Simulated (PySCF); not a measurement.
Coordinates in bohr (charge 0 multiplicity 1):
```
Ac    0.0000    0.0000   -1.9602
O     0.0000    0.0000   -5.6557
I     0.0000    0.0000    4.2187
```

Level of theory: B3LYP/[Ac Stuttgart RSC 1997 with ECP60, O def2-SVP, I def2-SVP with ECP28], scalar-relativistic core potentials, density fitting, no spin–orbit coupling, PySCF.

This geometry of AcOI is a stationary point at this level.

Task: What is the point group?

Result: C∞v.

Task: Is it a minimum?

Result: No: it has 2 imaginary modes (one degenerate set), at 61i cm⁻¹ (π).

Task: Which band is strongest in the infrared?

Result: 769 cm⁻¹ (σ+), 273 km/mol.

Task: What are the dipole moment and the gap between the highest occupied and lowest empty levels?

Result: 0.89 D and 3.36 eV.

Stability towards spin polarisation was not tested. Other isomers or separated fragments may lie lower. At this level a singlet minimum of Cs symmetry lies 25 kJ/mol below this structure. With an element this heavy the missing spin–orbit coupling can shift these numbers.

Run times: of two timed runs behind this (inputs of 3 atoms), the shorter needed 56 s of wall time and the longer 2 min, on 4 threads (processor not recorded).
